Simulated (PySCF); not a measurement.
Level of theory: B3LYP-D3(BJ)/def2-TZVP run with PySCF 2.14.0. Isolated molecules, 0 K electronic values unless said otherwise. One relaxed conformer stands for a flexible species; it need not be the lowest. B3LYP has the VWN-RPA correlation part, as in Gaussian. Delta-SCF ions had no search for a lower state. Excitations are Tamm–Dancoff values on a coarser integration grid. The basis has no diffuse functions, so Rydberg states are missing or too high.

Reference species (SMILES): `C/C=[SiH]/O` (C–Si–O–H torsion 0°) (neutral, multiplicity 1).

The HOMO is -5.56 eV, the HOMO–LUMO gap comes out as 5.18 eV and the vertical ionisation energy (Delta-SCF) comes out as 7.81 eV. The brightest of the four lowest singlets (TDA) comes out as 5.41 eV.

Changed species: `CC(O)=[SiH2]` (Si–C–O–H torsion 17°).

Question: Give the shifts of the HOMO, HOMO–LUMO gap, vertical ionisation energy (Delta-SCF) and brightest of the four lowest singlets (TDA).

Answer: the HOMO rises by 0.06 eV, to -5.50 eV; the HOMO–LUMO gap falls by 1.29 eV, to 3.89 eV; the vertical ionisation energy (Delta-SCF) drops by 0.07 eV, to 7.74 eV; the brightest of the four lowest singlets (TDA) falls by 0.62 eV, to 4.79 eV.
